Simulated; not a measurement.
## Nudged elastic band run: AlCl₃H₃InO

input.yaml

```yaml
crystal:
  periodic: [false, false, false]
  atoms:
    - { symbol: In, position_ang: [0.295171, -0.243288, 0.301844] }
    - { symbol: Cl, position_ang: [-0.589454, 0.964916, 2.065189] }
    - { symbol: Cl, position_ang: [2.241397, 0.301147, -0.807276] }
    - { symbol: Cl, position_ang: [-1.428313, -1.107106, -1.271063] }
    - { symbol: O, position_ang: [0.194591, -2.289737, 0.901904] }
    - { symbol: Al, position_ang: [-0.998078, -3.14654, -0.220549] }
    - { symbol: H, position_ang: [-0.253134, -4.031162, -1.313411] }
    - { symbol: H, position_ang: [-2.285454, -3.564314, 0.626741] }
    - { symbol: H, position_ang: [0.110874, -2.420316, 1.867921] }
basis:
  gaussian: { orbitals: def2-SVP }
hamiltonian:
  xc: lda
neb:
  order_check: false
  images: 7
  f_tol: 0.03
  max_iterations: 60
  final_atoms:
    - { symbol: In, position_ang: [0.29192203, -0.24354353, 0.30202933] }
    - { symbol: Cl, position_ang: [-0.58460954, 0.97034636, 2.06683302] }
    - { symbol: Cl, position_ang: [2.24098896, 0.29599059, -0.80689535] }
    - { symbol: Cl, position_ang: [-1.44374655, -1.10086286, -1.26172442] }
    - { symbol: O, position_ang: [0.18978824, -2.28844752, 0.90646109] }
    - { symbol: Al, position_ang: [-0.99315378, -3.14681266, -0.22405771] }
    - { symbol: H, position_ang: [-2.27947049, -3.5856402, 0.61579996] }
    - { symbol: H, position_ang: [-0.23492172, -4.01845262, -1.31955421] }
    - { symbol: H, position_ang: [0.10080284, -2.41897755, 1.87240829] }
  initial_path:
    images:
      - { positions_ang: [[0.295171, -0.243288, 0.301844], [-0.589454, 0.964916, 2.065189], [2.241397, 0.301147, -0.807276], [-1.428313, -1.107106, -1.271063], [0.194591, -2.289737, 0.901904], [-0.998078, -3.14654, -0.220549], [-0.253134, -4.031162, -1.313411], [-2.285454, -3.564314, 0.626741], [0.110874, -2.420316, 1.867921]] }
      - { positions_ang: [[0.21826908, -0.18234949, 0.22345697], [-0.46858956, 0.73238059, 2.24302067], [2.21608291, 0.22864753, -0.89555303], [-1.59203258, -0.84038485, -1.27866405], [0.16706111, -2.25736937, 0.86160199], [-0.92065378, -3.24826118, -0.17868569], [-0.16915156, -4.24913205, -1.03116398], [-2.24834412, -3.52940461, 0.31565138], [0.08495849, -2.19052657, 1.89163574]] }
      - { positions_ang: [[0.14136716, -0.12141097, 0.14506995], [-0.34772511, 0.49984518, 2.42085234], [2.19076882, 0.15614805, -0.98383006], [-1.75575215, -0.5736637, -1.28626509], [0.13953123, -2.22500174, 0.82129998], [-0.84322957, -3.34998236, -0.13682239], [-0.08516912, -4.4671021, -0.74891696], [-2.21123423, -3.49449523, 0.00456175], [0.05904298, -1.96073714, 1.91535048]] }
      - { positions_ang: [[0.06446524, -0.06047246, 0.06668292], [-0.22686067, 0.26730977, 2.59868401], [2.16545473, 0.08364858, -1.07210709], [-1.91947173, -0.30694255, -1.29386614], [0.11200134, -2.19263411, 0.78099798], [-0.76580535, -3.45170354, -0.09495908], [-0.00118669, -4.68507215, -0.46666994], [-2.17412435, -3.45958584, -0.30652787], [0.03312747, -1.73094771, 1.93906522]] }
      - { positions_ang: [[-0.01243668, 0.00046605, -0.0117041], [-0.10599623, 0.03477436, 2.77651568], [2.14014064, 0.0111491, -1.16038412], [-2.0831913, -0.0402214, -1.30146719], [0.08447145, -2.16026648, 0.74069597], [-0.68838113, -3.55342472, -0.05309578], [0.08279575, -4.9030422, -0.18442292], [-2.13701446, -3.42467645, -0.61761749], [0.00721196, -1.50115828, 1.96277996]] }
      - { positions_ang: [[0.063653, -0.06053634, 0.06672926], [-0.22564956, 0.26866736, 2.59909501], [2.16535272, 0.08235947, -1.07201193], [-1.92333011, -0.30538176, -1.2915315], [0.11080065, -2.19231174, 0.78213725], [-0.76457429, -3.4517717, -0.09583626], [-0.50777081, -4.5736917, 0.0156328], [-1.66149128, -3.57312049, -0.79310167], [0.03060968, -1.73061309, 1.94018704]] }
      - { positions_ang: [[0.13974268, -0.12153874, 0.14516261], [-0.34530288, 0.50256036, 2.42167435], [2.1905648, 0.15356984, -0.98363973], [-1.76346892, -0.57054213, -1.2815958], [0.13712985, -2.224357, 0.82357853], [-0.84076745, -3.35011869, -0.13857674], [-1.09833737, -4.2443412, 0.21568852], [-1.18596809, -3.72156454, -0.96858585], [0.0540074, -1.96006791, 1.91759412]] }
      - { positions_ang: [[0.21583236, -0.18254114, 0.22359597], [-0.46495621, 0.73645336, 2.24425368], [2.21577688, 0.22478022, -0.89526754], [-1.60360774, -0.8357025, -1.27166011], [0.16345904, -2.25640226, 0.86501981], [-0.91696061, -3.24846567, -0.18131723], [-1.68890393, -3.9149907, 0.41574424], [-0.71044491, -3.87000858, -1.14407003], [0.07740512, -2.18952273, 1.89500121]] }
      - { positions_ang: [[0.29192203, -0.24354353, 0.30202933], [-0.58460954, 0.97034636, 2.06683302], [2.24098896, 0.29599059, -0.80689535], [-1.44374655, -1.10086286, -1.26172442], [0.18978824, -2.28844752, 0.90646109], [-0.99315378, -3.14681266, -0.22405771], [-2.27947049, -3.5856402, 0.61579996], [-0.23492172, -4.01845262, -1.31955421], [0.10080284, -2.41897755, 1.87240829]] }
```

Launched with:

```bash
$ dft run input.yaml --threads 4 --pin off --max-ram 5120MiB --backend cpu --events-out ev --progress --plain --runs-dir out
```

Output, in part (warnings, iteration lines, the closing report on the highest movable image, with atoms numbered from 0):

```
NEB end point (image 0): max|allowed force component| = 1.399e-2 eV/Å (the criterion of neb.relax_end_points is 1.000e-2)
NEB end point (image 8): max|allowed force component| = 1.394e-2 eV/Å (the criterion of neb.relax_end_points is 1.000e-2)
NEB iter   1: max|band force component| = 3.614e1 eV/Å  barrier→ = 14.7662 eV  barrier← = 14.7662 eV  Δτ_max = 0.2000 Å  (253 SCF iters)
NEB iter   2: max|band force component| = 1.230e1 eV/Å  barrier→ = 5.3617 eV  barrier← = 5.3617 eV  Δτ_max = 0.1985 Å  (231 SCF iters)
NEB iter   3: max|band force component| = 6.086e0 eV/Å  barrier→ = 2.6275 eV  barrier← = 2.6275 eV  Δτ_max = 0.1996 Å  (221 SCF iters)
NEB iter   4: max|band force component| = 2.255e0 eV/Å  barrier→ = 1.3518 eV  barrier← = 1.3518 eV  Δτ_max = 0.1964 Å  (206 SCF iters)
NEB iter   5: max|band force component| = 1.123e0 eV/Å  barrier→ = 1.0055 eV  barrier← = 1.0056 eV  Δτ_max = 0.1224 Å  (198 SCF iters)
NEB iter   6: max|band force component| = 3.242e-1 eV/Å  barrier→ = 0.9640 eV  barrier← = 0.9641 eV  CI = image 3  Δτ_max = 0.1910 Å  (192 SCF iters)
NEB iter   7: max|band force component| = 2.005e0 eV/Å  barrier→ = 0.9646 eV  barrier← = 0.9647 eV  CI = image 4  Δτ_max = 0.1007 Å  (202 SCF iters)
NEB iter   8: max|band force component| = 6.710e-1 eV/Å  barrier→ = 0.9605 eV  barrier← = 0.9605 eV  CI = image 3  Δτ_max = 0.1291 Å  (195 SCF iters)
NEB iter   9: max|band force component| = 6.106e-1 eV/Å  barrier→ = 0.9591 eV  barrier← = 0.9591 eV  CI = image 3  Δτ_max = 0.1146 Å  (193 SCF iters)
NEB iter  10: max|band force component| = 1.725e-1 eV/Å  barrier→ = 0.9558 eV  barrier← = 0.9558 eV  CI = image 3  Δτ_max = 0.1765 Å  (198 SCF iters)
NEB iter  11: max|band force component| = 5.491e-1 eV/Å  barrier→ = 0.9495 eV  barrier← = 0.9495 eV  CI = image 3  Δτ_max = 0.0897 Å  (199 SCF iters)
NEB iter  12: max|band force component| = 4.955e-1 eV/Å  barrier→ = 0.9396 eV  barrier← = 0.9397 eV  CI = image 3  Δτ_max = 0.0894 Å  (194 SCF iters)
NEB iter  13: max|band force component| = 1.843e-1 eV/Å  barrier→ = 0.9293 eV  barrier← = 0.9294 eV  CI = image 3  Δτ_max = 0.1770 Å  (197 SCF iters)
NEB iter  14: max|band force component| = 2.289e-1 eV/Å  barrier→ = 0.9014 eV  barrier← = 0.9014 eV  CI = image 3  Δτ_max = 0.0893 Å  (197 SCF iters)
NEB iter  15: max|band force component| = 2.281e-1 eV/Å  barrier→ = 0.8893 eV  barrier← = 0.8894 eV  CI = image 3  Δτ_max = 0.0447 Å  (194 SCF iters)
NEB iter  16: max|band force component| = 1.677e-1 eV/Å  barrier→ = 0.8838 eV  barrier← = 0.8839 eV  CI = image 3  Δτ_max = 0.0447 Å  (196 SCF iters)
NEB iter  17: max|band force component| = 1.134e-1 eV/Å  barrier→ = 0.8789 eV  barrier← = 0.8789 eV  CI = image 3  Δτ_max = 0.0447 Å  (193 SCF iters)
NEB iter  18: max|band force component| = 1.009e-1 eV/Å  barrier→ = 0.8746 eV  barrier← = 0.8746 eV  CI = image 3  Δτ_max = 0.0894 Å  (194 SCF iters)
NEB iter  19: max|band force component| = 1.048e-1 eV/Å  barrier→ = 0.8677 eV  barrier← = 0.8678 eV  CI = image 3  Δτ_max = 0.0894 Å  (192 SCF iters)
NEB iter  20: max|band force component| = 9.605e-2 eV/Å  barrier→ = 0.8634 eV  barrier← = 0.8634 eV  CI = image 3  Δτ_max = 0.0896 Å  (192 SCF iters)
NEB iter  21: max|band force component| = 1.138e-1 eV/Å  barrier→ = 0.8626 eV  barrier← = 0.8627 eV  CI = image 3  Δτ_max = 0.0447 Å  (193 SCF iters)
NEB iter  22: max|band force component| = 7.183e-2 eV/Å  barrier→ = 0.8628 eV  barrier← = 0.8628 eV  CI = image 3  Δτ_max = 0.0447 Å  (194 SCF iters)
NEB iter  23: max|band force component| = 5.891e-2 eV/Å  barrier→ = 0.8631 eV  barrier← = 0.8631 eV  CI = image 3  Δτ_max = 0.0448 Å  (196 SCF iters)
NEB iter  24: max|band force component| = 5.886e-2 eV/Å  barrier→ = 0.8638 eV  barrier← = 0.8639 eV  CI = image 3  Δτ_max = 0.0224 Å  (192 SCF iters)
NEB iter  25: max|band force component| = 5.756e-2 eV/Å  barrier→ = 0.8641 eV  barrier← = 0.8642 eV  CI = image 3  Δτ_max = 0.0224 Å  (196 SCF iters)
NEB iter  26: max|band force component| = 4.343e-2 eV/Å  barrier→ = 0.8643 eV  barrier← = 0.8643 eV  CI = image 3  Δτ_max = 0.0224 Å  (196 SCF iters)
NEB iter  27: max|band force component| = 3.942e-2 eV/Å  barrier→ = 0.8641 eV  barrier← = 0.8642 eV  CI = image 3  Δτ_max = 0.0224 Å  (198 SCF iters)
NEB iter  28: max|band force component| = 3.736e-2 eV/Å  barrier→ = 0.8641 eV  barrier← = 0.8641 eV  CI = image 3  Δτ_max = 0.0224 Å  (199 SCF iters)
NEB iter  29: max|band force component| = 3.521e-2 eV/Å  barrier→ = 0.8636 eV  barrier← = 0.8636 eV  CI = image 3  Δτ_max = 0.0224 Å  (190 SCF iters)
NEB iter  30: max|band force component| = 3.419e-2 eV/Å  barrier→ = 0.8637 eV  barrier← = 0.8637 eV  CI = image 3  Δτ_max = 0.0224 Å  (197 SCF iters)
NEB iter  31: max|band force component| = 3.486e-2 eV/Å  barrier→ = 0.8636 eV  barrier← = 0.8636 eV  CI = image 3  Δτ_max = 0.0112 Å  (197 SCF iters)
NEB iter  32: max|band force component| = 4.089e-2 eV/Å  barrier→ = 0.8637 eV  barrier← = 0.8637 eV  CI = image 3  Δτ_max = 0.0056 Å  (196 SCF iters)
NEB iter  33: max|band force component| = 3.639e-2 eV/Å  barrier→ = 0.8636 eV  barrier← = 0.8637 eV  CI = image 3  Δτ_max = 0.0056 Å  (177 SCF iters)
NEB iter  34: max|band force component| = 3.059e-2 eV/Å  barrier→ = 0.8636 eV  barrier← = 0.8637 eV  CI = image 3  Δτ_max = 0.0056 Å  (176 SCF iters)
NEB iter  35: max|band force component| = 3.031e-2 eV/Å  barrier→ = 0.8635 eV  barrier← = 0.8636 eV  CI = image 3  Δτ_max = 0.0112 Å  (159 SCF iters)
NEB iter  36: max|band force component| = 2.680e-2 eV/Å  barrier→ = 0.8635 eV  barrier← = 0.8636 eV  CI = image 3  Δτ_max = 0.0000 Å  (390 SCF iters)
Total energy: -51250.62241787 eV, -1883.4256349371 hartree
Atom 0 at    -0.092791    -0.018007     0.263259 Å, force     0.011624    -0.006959     0.010345 eV/Å
Atom 1 at    -0.335623     0.693530     2.465750 Å, force    -0.004116    -0.000407    -0.004132 eV/Å
Atom 2 at     1.989453     0.302944    -0.731182 Å, force    -0.000479     0.002741     0.004119 eV/Å
Atom 3 at    -1.981820    -0.188715    -1.091478 Å, force    -0.003880    -0.005793    -0.010236 eV/Å
Atom 4 at     0.094410    -2.216109     0.587193 Å, force     0.026295     0.021922     0.013711 eV/Å
Atom 5 at    -0.876603    -3.557223    -0.011503 Å, force    -0.018753     0.020756    -0.020765 eV/Å
Atom 6 at    -0.257246    -4.955674     0.424253 Å, force     0.006284    -0.000879     0.002561 eV/Å
Atom 7 at    -2.165295    -3.200918    -0.848846 Å, force    -0.010482    -0.016491     0.011093 eV/Å
Atom 8 at     0.913116    -2.396228     1.093854 Å, force    -0.006494    -0.014890    -0.006697 eV/Å
Dipole moment:     0.052482    -1.085161     0.117368 e Å
```

The run converged. A vibrational analysis at the climbing image gives one clearly imaginary mode, 123i cm⁻¹: a first-order saddle point.

Final band:

```tsv
image	path coordinate (Å)	energy (kJ/mol)
0	0.00	0.0
1	1.29	4.2
2	2.58	66.9
3	3.87	83.3
4	4.57	81.8
5	5.27	75.4
6	5.98	50.6
7	6.68	11.2
8	7.38	0.0
```

Run time: 4.5 min on 4 threads of Arm Neoverse V1, with other jobs on the host, peak memory 0.2 GiB.
